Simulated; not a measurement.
Species: V II. Configuration: [Ne] 3s1 3p6 3d4 4p1 (not the ground configuration).

Calculated with a radial shooting solver on a logarithmic mesh with Libxc functionals: scalar-relativistic Kohn-Sham, r2SCAN, spin-polarised, spherical densities, finite nucleus; open shells are filled with parallel spins first; meta-GGA in the generalised Kohn-Sham scheme; Fermi nuclear charge, rms radius 3.6002 fm.

Energy parts (eV):
| part | energy |
|---|---|
| total | -25756.954 |
| kinetic | 25996.196 |
| electron-nucleus | -61100.795 |
| Hartree | 10575.765 |
| exchange-correlation | -1228.120 |

Orbitals (lengths in bohr, moments of r in powers of bohr; <r^-3> diverges for s and p1/2; r(90%) holds 90 % of the orbital's charge):
\begin{tabular}{lrrrrrr}
orbital & occ. & eigenvalue (eV) & <1/r> & <r^-3> & r(90%) & <r^4> \\ \hline
1s up & 1 & -5399.371 & 22.84 & - & 0.119 & 0.00009095 \\
1s down & 1 & -5398.860 & 22.84 & - & 0.119 & 0.00009095 \\
2s up & 1 & -622.1706 & 4.815 & - & 0.478 & 0.02208 \\
2s down & 1 & -619.9803 & 4.823 & - & 0.476 & 0.02177 \\
2p up & 3 & -520.1602 & 4.703 & 311.1 & 0.450 & 0.01763 \\
2p down & 3 & -518.2603 & 4.711 & 312.3 & 0.448 & 0.01732 \\
3s up & 1 & -85.5604 & 1.493 & - & 1.41 & 1.681 \\
3s down & 0 & -77.8811 & 1.470 & - & 1.43 & 1.791 \\
3p up & 3 & -58.0773 & 1.362 & 37.09 & 1.54 & 2.430 \\
3p down & 3 & -50.6849 & 1.339 & 35.73 & 1.58 & 2.647 \\
3d up & 4 & -16.7347 & 1.031 & 2.884 & 2.17 & 10.80 \\
3d down & 0 & -10.0503 & 0.9769 & 2.637 & 2.45 & 18.58 \\
4p up & 1 & -7.9284 & 0.3530 & 2.599 & 5.39 & 353.6 \\
\end{tabular}

The highest occupied level is 4p up at -7.928 eV. The configuration is held as typed, so some empty levels lie below it. The density falls to 0.001 e/bohr^3 at r = 4.34 bohr. Spin moment in Bohr magnetons: 6. Summed over all electrons, <r^2> = 32.43 bohr^2, which gives a Langevin (diamagnetic) susceptibility term of -25.7 x 10^-6 cm^3/mol.

The run behind this took 0.16 s of wall time on one thread (processor not recorded).
